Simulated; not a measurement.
Reactions of C2H9AlGe, SMILES `[CH3][AlH][GeH2][CH3]`.

Calculated with an electronic-structure code (gas phase, PBE0-D4/def2-TZVP geometries, no zero-point term in ΔE). CCSD(T)/CBS is the MP2 limit (def2-TZVPP, def2-QZVPP) plus CCSD(T) − MP2 in def2-TZVPP, frozen cores. This one scheme is used for every species. Elements past krypton have def2 core potentials. For Ge, I, Ti outer-core shells are correlated without core-valence functions, which leaves a few kJ/mol of doubt a bond. Scalar relativity is left out up to krypton. One conformer a species, not always the lowest.

(1) Order these by ΔE at CCSD(T)/CBS, lowest first. (An estimate is asked.)
A. `[CH3][AlH][GeH2][CH3]` + H₂ → `[CH3][AlH][GeH3]` + CH₄
B. `[CH3][AlH][GeH2][CH3]` + HI → `[CH3][GeH2][I]` + `[CH3][AlH2]`
C. `[CH3][AlH][GeH2][CH3]` → `[CH3][GeH2][CH2][AlH2]`
D. `[CH3][AlH][GeH2][CH3]` + `CO[SiH2]S` → `[CH3][GeH2][SH]` + `CO[SiH2][AlH][CH3]`
E. `[CH3][AlH][GeH2][CH3]` + `[OH][Ti]([F])([SH])[Cl]` → `C[O][Ti]([F])([SH])[Cl]` + `[CH3][AlH][GeH3]`

Largest T1 diagnostic: 0.025, for `[OH][Ti]([F])([SH])[Cl]`, so its coupled-cluster energy is less sure.

## Answers

(1) B (-0.70 eV), A (-0.45 eV), C (+0.27 eV), D (+0.50 eV), E (+0.59 eV).

Wall-clock times of runs on species here: PBE0-D4/def2-TZVP vibrational analysis (8 runs), 0.15 s to 2 min each. They ran on 2 to 4 threads of AMD EPYC 7R13 or Intel Xeon 6975P-C (where recorded), plus one NVIDIA H100 GPU for one of the runs. Some shared hosts and GPUs; development build.
